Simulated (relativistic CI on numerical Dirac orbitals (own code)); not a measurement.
Calculated levels, Ds63+

Method of calculation: Dirac-Coulomb-Breit CI, separate exchange-only KLI orbitals for each configuration, a model potential for QED, unscaled Slater integrals (own radial code, finite nucleus).

CI space (outside the closed core [Ar] 3d10): 4s2 4p6 4d10 4f, 4s2 4p6 4d9 4f2, 4s2 4p5 4d10 4f2, 4s2 4p6 4d10 5s, 4s2 4p4 4d10 4f3, 4s2 4p6 4d10 5p, 4s 4p6 4d10 4f2, 4s2 4p6 4d9 4f 5s, 4s2 4p6 4d8 4f2 5s, 4s2 4p6 4d10 5d, 4s2 4p6 4d9 5s2, 4s2 4p6 4d9 4f 5p, 4s2 4p6 4d10 5f, 4p6 4d10 4f3, 4s2 4p6 4d9 5s 5p, 4s2 4p6 4d10 5g. Levels of other configurations are missing.

The lowest level is 4s2 4p6 4d10 4f 2F°_5/2, with 100 % of that term; Hund's rules for 4s2 4p6 4d10 4f give 2F° with J = 5/2, in agreement.

```csv
No.,Configuration,Term,J,E (eV),%,Next component (%)
1,4s2 4p6 4d10 4f,2F°,5/2,0.000,100,
2,4s2 4p6 4d10 4f,2F°,7/2,42.360,100,
3,4d9 4f2(3H),4F,5/2,374.790,33,32 4G
4,4d9 4f2(3H),4F,3/2,375.424,83,13 2D
5,4d9 4f2(3H),4G,7/2,379.433,33,24 2F
6,4d9 4f2(3H),2K,13/2,381.267,45,30 4K
7,4d9 4f2(3H),4H,9/2,384.074,30,24 2G
8,4d9 4f2(1D),2D,5/2,386.196,25,23 4F
9,4d9 4f2(3H),4I,11/2,386.272,30,29 2I
10,4d9 4f2(3F),4G,7/2,391.085,29,25 2F
11,4d9 4f2(3F),4D,3/2,391.112,32,19 2P
12,4d9 4f2(3F),4P,1/2,394.457,52,20 4D
13,4d9 4f2(3F),2H,9/2,395.195,30,27 2G
14,4d9 4f2(1S),2D,5/2,410.182,32,20 4D
15,4d9 4f2(3H),4F,7/2,415.320,41,24 4D
16,4d9 4f2(3H),4K,15/2,419.310,70,25 2K
17,4d9 4f2(3F),4F,9/2,419.776,40,40 4G
18,4d9 4f2(3H),4F,5/2,420.500,47,36 2F
19,4d9 4f2(3F),4H,11/2,422.494,51,29 4G
20,4d9 4f2(1I),2G,7/2,423.388,39,32 4D
21,4d9 4f2(3F),4H,13/2,424.101,36,34 2I
22,4d9 4f2(3H),2H,9/2,426.512,46,31 2G
23,4d9 4f2(1I),2L,17/2,426.984,75,25 4K
24,4d9 4f2(3F),4D,5/2,427.220,32,31 2F
25,4d9 4f2(3H),4I,13/2,427.629,41,27 2K
26,4d9 4f2(1G),2H,11/2,428.442,36,27 2I
27,4d9 4f2(1G),2D,3/2,428.599,55,18 2P
28,4d9 4f2(3H),4G,9/2,428.675,53,21 2H
29,4d9 4f2(3F),2G,7/2,428.876,26,25 2F
30,4d9 4f2(3F),4D,1/2,430.522,45,43 2P
```

Energies count from the lowest computed level; ° marks odd parity. Percentages are summed over parent terms; the parents shown are those of the largest component, closed shells are left out there.

The mean weight of the leading LS term, summed over parents, in these 30 levels is 46 %, and that of the leading jj configuration (from the same eigenvectors) 98 %, so jj coupling describes them better and the LS labels are nominal.

At this charge energies of transitions that change n are usually good to better than 1 %, and those within a shell (Δn = 0) to a few per cent.

LS names give the leading component of a level, which can be under half, so a name can repeat, a term be missing and a line seem to break the LS rules.

The run behind this took 2.8 s (wall time) on one thread (processor not recorded).
